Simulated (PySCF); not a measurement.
Compound: C₈H₈F (doublet state).
Numbering: `[CH3:1][CH2:2][c:3]1[c:4][cH:5][c:6]([F:7])[cH:8][cH:9]1` (hydrogens: H10, H11, H12 on C1; H13, H14 on C2; H15 on C5; H16 on C8; H17 on C9)

Geometry (PBE0-D3(BJ)/def2-SVP, Å), atoms numbered from 1 in this order:
```xyz
17
C8H8F angstrom
C      2.574    0.328    0.035
C      1.520   -0.721   -0.302
C      0.115   -0.185   -0.218
C     -0.516    0.463   -1.262
C     -1.777    1.008   -1.270
C     -2.490    0.891   -0.075
F     -3.723    1.386   -0.002
C     -1.938    0.263    1.037
C     -0.650   -0.266    0.959
H      3.589   -0.092   -0.035
H      2.512    1.184   -0.654
H      2.437    0.716    1.056
H      1.694   -1.106   -1.319
H      1.616   -1.581    0.379
H     -2.224    1.504   -2.136
H     -2.528    0.190    1.952
H     -0.224   -0.765    1.835
```

Method: PBE0-D3(BJ)/def2-SVP geometry optimisation, gas phase (PySCF 2.14.0).

Masses are those of the commonest isotopes; rigid-rotor values at the optimised geometry. The values belong to one conformer with, in the numbering `[CH3:1][CH2:2][c:3]1[c:4][cH:5][c:6]([F:7])[cH:8][cH:9]1`, C1–C2–C3–C4 86°.

(1) Give the principal moments of inertia and the rotational constants in GHz.

(2) Classify the top.

(3) What does the inertial defect say?

(4) Which lines would a microwave search look for?

Answers

(1) Ia = 107.44, Ib = 547.64, Ic = 611.56 u·Å²; 505379 MHz·u·Å²/I gives 4704, 922.8 and 826.4 MHz, that is A = 4.7037, B = 0.9228, C = 0.8264 GHz.

(2) A near-prolate asymmetric top. Ray's parameter κ = (2B − A − C)/(A − C) = -0.950; −1 is the prolate and +1 the oblate limit.

(3) Not planar: Δ = Ic − Ia − Ib = -43.52 u·Å². For a rigid frame Δ = −2 Σ m c², so Σ m c² = 21.76 u·Å² lies off the ab plane: 6.94 from hydrogen and 14.82 from heavier atoms. The atom farthest from that plane is 1.47 Å away.

(4) The dipole components are |μa| = 1.39 D, |μb| = 0.65 D, |μc| = 0.08 D. The squared components, which scale the intensities, stand as 1.00 : 0.22 : 0.00 (a : b : c). Some lines, for components of 0.1 D or more:

```json
{"type": "a", "branch": "R", "J(Ka,Kc)": "1(0,1) ← 0(0,0)", "MHz": "1749", "lower level (cm⁻¹)": "0.000"}
{"type": "a", "branch": "R", "J(Ka,Kc)": "2(1,2) ← 1(1,1)", "MHz": "3402", "lower level (cm⁻¹)": "0.184"}
{"type": "a", "branch": "R", "J(Ka,Kc)": "2(1,1) ← 1(1,0)", "MHz": "3595", "lower level (cm⁻¹)": "0.188"}
{"type": "b", "branch": "Q", "J(Ka,Kc)": "1(1,0) ← 1(0,1)", "MHz": "3877", "lower level (cm⁻¹)": "0.058"}
{"type": "b", "branch": "Q", "J(Ka,Kc)": "3(1,2) ← 3(0,3)", "MHz": "4126", "lower level (cm⁻¹)": "0.350"}
{"type": "a", "branch": "R", "J(Ka,Kc)": "3(1,3) ← 2(1,2)", "MHz": "5102", "lower level (cm⁻¹)": "0.298"}
{"type": "a", "branch": "R", "J(Ka,Kc)": "3(2,1) ← 2(2,0)", "MHz": "5255", "lower level (cm⁻¹)": "0.686"}
{"type": "a", "branch": "R", "J(Ka,Kc)": "3(1,2) ← 2(1,1)", "MHz": "5391", "lower level (cm⁻¹)": "0.308"}
{"type": "b", "branch": "Q", "J(Ka,Kc)": "2(2,0) ← 2(1,1)", "MHz": "11345", "lower level (cm⁻¹)": "0.308"}
{"type": "b", "branch": "Q", "J(Ka,Kc)": "3(2,2) ← 3(1,3)", "MHz": "11778", "lower level (cm⁻¹)": "0.468"}
{"type": "b", "branch": "R", "J(Ka,Kc)": "3(2,2) ← 2(1,1)", "MHz": "16590", "lower level (cm⁻¹)": "0.308"}
{"type": "b", "branch": "Q", "J(Ka,Kc)": "3(3,1) ← 3(2,2)", "MHz": "19147", "lower level (cm⁻¹)": "0.861"}
```

For this open shell read J as N, the rotation without spin; fine and hyperfine splittings come on top. PBE0-D3(BJ)/def2-SVP frequencies: not computed here. ⟨S²⟩ = 0.761 (exact for a doublet: 0.75). Zero-point vibration and centrifugal distortion are left out. A rigid rotor knows nothing of internal rotation, which can split or shift real lines.

The PBE0-D3(BJ)/def2-SVP geometry optimisation behind this (17 atoms in its input) needed 2.2 min (wall time) on one thread (processor not recorded).
